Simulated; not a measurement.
Problem. All-electron atom: Th LXXVIII in [Ne] 3s2 3p1. Method: Dirac Kohn-Sham, PBE, spin-unpolarised, spherical densities, point nucleus; open shells are shared between the two j in proportion to 2j + 1; computed with a radial shooting solver on a logarithmic mesh with Libxc functionals.

Spin-orbit splittings of the eigenvalues, e(l+1/2) - e(l-1/2), with zeta = 2 splitting/(2l+1) and mean radii in bohr:

shell  occ.  splitting (eV)  zeta (eV)  <r> j=l-1/2  <r> j=l+1/2
2p        6            3528       2352      0.04684      0.05645
3p        1               ?          ?       0.1313       0.1456

Estimate the 3p splitting.

Solution. 967.4 eV (zeta = 644.9 eV).

Run time: the calculation behind this needed 0.05 s (wall time) on one thread (processor not recorded).
